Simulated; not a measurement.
Reactions of BH7OSSi2, SMILES `[SiH3]O[SiH2]BS`.

Gas-phase electronic energies from the program, PBE0-D4/def2-TZVP geometries. CCSD(T)/CBS adds triple-zeta CCSD(T) − MP2 to the extrapolated MP2 energy (def2 sets, frozen cores). This one scheme is used for every species. Double bonds are as drawn, so ΔE can hold a change between cis and trans. DFT in def2-TZVPP. For Br outer-core shells are correlated without core-valence functions, which leaves a few kJ/mol of doubt a bond. Scalar relativity is left out up to krypton. Each species was taken in one conformer, which may not be the lowest.

```csv
reaction,CCSD/CBS(def2) (kJ/mol),PBE-D4 (kJ/mol),PBE0-D4 (kJ/mol),r2SCAN-D4 (kJ/mol),CCSD(T)/CBS(def2) (kJ/mol)
`[SiH3]O[SiH2]BS` → `[SiH3]OBS` + `[SiH2]`,213,219,228,236,217
`[SiH3]O[SiH2]BS` + `C[SiH](F)Br` → `[SiH3]O[SiH2]Br` + `C[SiH](F)BS`,9,13,12,13,10
`[SiH3]O[SiH2]BS` + H₂ → `[SiH3]O[SiH3]` + `BS`,-32,-11,-19,-19,-25
`[SiH3]O[SiH2]BS` + HBr → `[SiH3]O[SiH2]Br` + `BS`,-117,-99,-106,-110,-114
`[SiH3]O[SiH2]BS` + `O=CB(O)O` → `OB(O)BS` + `O=C[SiH2]O[SiH3]`,28,29,31,28,27
`[SiH3]O[SiH2]BS` + `[SiH3][SiH2]S` → `[SiH3][SiH2]BS` + `[SiH3]O[SiH2]S`,-18,-20,-20,-21,-19
`[SiH3]O[SiH2]BS` + `BS` → `BSBS` + `[SiH3]O[SiH3]`,-60,-49,-54,-56,-60
`[SiH3]O[SiH2]BS` + `F/C=C/Cl` → `F/C=C(\Cl)BS` + `[SiH3]O[SiH3]`,-49,-45,-47,-53,-50
`[SiH3]O[SiH2]BS` + SiH₄ → `[SiH3][SiH2]BS` + `O[SiH3]`,103,75,83,93,100
`[SiH3]O[SiH2]BS` + `N=C([SiH3])[SiH3]` → `[SiH3][SiH2]BS` + `N=C([SiH3])O[SiH3]`,96,56,65,71,92
```

Largest T1 diagnostic: 0.016, for `[SiH3][SiH2]BS`.

Wall-clock times of runs on species here (2 to 12 atoms): PBE-D4/def2-TZVPP single point (23 runs), 0.1 to 4.2 s each on 2 to 4 threads; PBE0-D4/def2-TZVP vibrational analysis (19 runs), 0.15 s to 3.5 min each on 2 to 4 threads, plus one NVIDIA H100 GPU for one of the runs. They ran on various AMD EPYC, Arm Neoverse and Intel Xeon processors (where recorded). Some hosts and some GPUs were shared, so the times are rough. The program was a development build.
